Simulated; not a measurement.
Molecular dynamics of C

The input (input.yaml):

```yaml
accuracy: low
crystal:
  lattice:
    - [7.398, 0.0, 0.0]
    - [-3.699, 6.406856, 0.0]
    - [0.0, 0.0, 11.0]
  atoms:
    - { symbol: C, position: [0.0, 0.0, 0.0909091] }
    - { symbol: C, position: [0.22222222, 0.11111111, 0.0909091] }
    - { symbol: C, position: [0.0, 0.33333333, 0.0909091] }
    - { symbol: C, position: [0.22222222, 0.44444444, 0.0909091] }
    - { symbol: C, position: [0.0, 0.66666666, 0.0909091] }
    - { symbol: C, position: [0.22222222, 0.77777777, 0.0909091] }
    - { symbol: C, position: [0.33333333, 0.0, 0.0909091] }
    - { symbol: C, position: [0.55555556, 0.11111111, 0.0909091] }
    - { symbol: C, position: [0.33333333, 0.33333333, 0.0909091] }
    - { symbol: C, position: [0.55555556, 0.44444444, 0.0909091] }
    - { symbol: C, position: [0.33333333, 0.66666666, 0.0909091] }
    - { symbol: C, position: [0.55555555, 0.77777777, 0.0909091] }
    - { symbol: C, position: [0.66666667, 0.0, 0.0909091] }
    - { symbol: C, position: [0.88888889, 0.11111111, 0.0909091] }
    - { symbol: C, position: [0.66666667, 0.33333333, 0.0909091] }
    - { symbol: C, position: [0.88888889, 0.44444444, 0.0909091] }
    - { symbol: C, position: [0.66666667, 0.66666666, 0.0909091] }
    - { symbol: C, position: [0.88888889, 0.77777777, 0.0909091] }
basis:
  ecutwfc: 420.0
kpoints:
  mp_grid: { grid: [2, 2, 1] }
hamiltonian:
  xc: pbe
  pseudopotentials: { kind: paw, paw: { folder: soft_1 } }
scf:
  occupations: { method: fermi_dirac, width: 0.02 }
  lower_state_search: "off"
md:
  timestep: 1.5
  n_steps: 130
  ensemble: nvt_langevin
  temperature: 900.0
  initial_velocities: maxwell_boltzmann
  seed: 936867
  friction: 0.05
```

Launched with:

```bash
$ dft run input.yaml --threads 1 --pin off --max-ram 3072MiB --backend cpu --events-out ev --progress --plain --runs-dir out
```

It starts from a relaxed structure.

Output, in part (step lines):

```
md step     0: t =     0.00 fs  T =   850.0 K  F+E_penalty+E_count = -4516.48271779 eV  E_kin = 1.977678 eV  (14 SCF iters)
md step     1: t =     1.50 fs  T =   851.3 K  F+E_penalty+E_count = -4516.33182679 eV  E_kin = 1.980736 eV  (15 SCF iters)
md step     2: t =     3.00 fs  T =   632.6 K  F+E_penalty+E_count = -4515.95728067 eV  E_kin = 1.471789 eV  (13 SCF iters)
md step     3: t =     4.50 fs  T =   360.1 K  F+E_penalty+E_count = -4515.52229635 eV  E_kin = 0.837934 eV  (9 SCF iters)
md step     4: t =     6.00 fs  T =   302.0 K  F+E_penalty+E_count = -4515.20529261 eV  E_kin = 0.702749 eV  (9 SCF iters)
md step     5: t =     7.50 fs  T =   223.4 K  F+E_penalty+E_count = -4515.08154449 eV  E_kin = 0.519668 eV  (7 SCF iters)
md step     6: t =     9.00 fs  T =   301.8 K  F+E_penalty+E_count = -4515.11557830 eV  E_kin = 0.702293 eV  (11 SCF iters)
md step     7: t =    10.50 fs  T =   447.2 K  F+E_penalty+E_count = -4515.27372678 eV  E_kin = 1.040568 eV  (14 SCF iters)
[... lines left out ...]
md step   129: t =   193.50 fs  T =   618.2 K  F+E_penalty+E_count = -4514.12995090 eV  E_kin = 1.438259 eV  (8 SCF iters)
md step   130: t =   195.00 fs  T =   642.6 K  F+E_penalty+E_count = -4514.14505100 eV  E_kin = 1.495106 eV  (9 SCF iters)
```

The steps, from the saved trajectory:

```tsv
time (fs)	T (K)	potential energy less start (eV)
0	850	0.000
6	302	1.277
12	510	1.033
18	678	1.080
24	623	1.453
30	676	1.404
36	649	1.261
42	681	1.604
48	735	1.745
54	807	1.681
60	536	1.927
66	926	1.315
72	784	2.033
78	1033	2.241
84	955	1.823
90	828	1.647
96	665	1.543
102	959	1.173
108	843	1.165
114	726	1.736
120	718	1.637
126	671	2.009
132	655	1.641
138	796	1.423
144	916	1.569
150	917	1.824
156	819	2.515
162	1084	1.826
168	1171	1.587
174	957	1.746
180	856	2.053
186	1081	1.347
192	664	2.050
```

All steps were run. A run of 0.2 ps of so small a system gives no equilibrium averages. Limits of this set-up: coarse k mesh, slab without dipole correction, a typed lattice constant that wasn't relaxed here, low accuracy level.

Mean squared displacements from the first frame to the last, about the centre of mass: C 0.02 Å².

Last frame:

```xyz
18
Lattice="7.3980 0.0000 0.0000 -3.6990 6.4069 0.0000 0.0000 0.0000 11.0000" Properties=species:S:1:pos:R:3
C -0.281 0.027 0.826
C 0.913 0.717 1.000
C -1.509 2.113 0.930
C -0.300 2.855 0.963
C -2.704 4.310 0.953
C -1.474 4.973 0.945
C 2.092 0.021 1.009
C 3.361 0.784 0.893
C 0.985 2.071 0.975
C 2.205 2.936 1.091
C -0.258 4.310 1.048
C 0.942 5.022 0.800
C 4.654 0.014 0.709
C 5.828 0.807 0.813
C 3.384 2.179 1.151
C 4.594 2.874 0.865
C 2.204 4.263 0.726
C 3.438 5.008 0.783
```

The run took 15 min on 1 thread of Intel(R) Xeon(R) Platinum 8259CL CPU @ 2.50GHz (Skylake/Cascade Lake) (shared host), peak memory 0.71 GiB.
